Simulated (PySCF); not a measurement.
Input for PySCF:
```python
from pyscf import gto, scf

mol = gto.Mole()
mol.atom = '''
    S    -0.03610000    0.61230000   -0.00000000
    H    -0.93710000   -0.36240000   -0.00000000
    H     0.97320000   -0.24990000    0.00000000
'''
mol.basis = '6-31g'
mol.spin = 2
mol.verbose = 4
mol.build()

mf = scf.UHF(mol)
mf.kernel()
mf.analyze()
```

**Question.** What does this run give for the dipole moment, total energy, number of basis functions, <S^2>, HOMO energy?

**Answer.** 
```json
{
 "dipole_moment": "0.76 D",
 "total_energy": "-398.3976 Eh",
 "number_of_basis_functions": "17",
 "<S^2>": "2.012",
 "HOMO energy": "-3.71 eV"
}
```

These values belong to the state on which the SCF converged, which isn't shown to be the lowest.
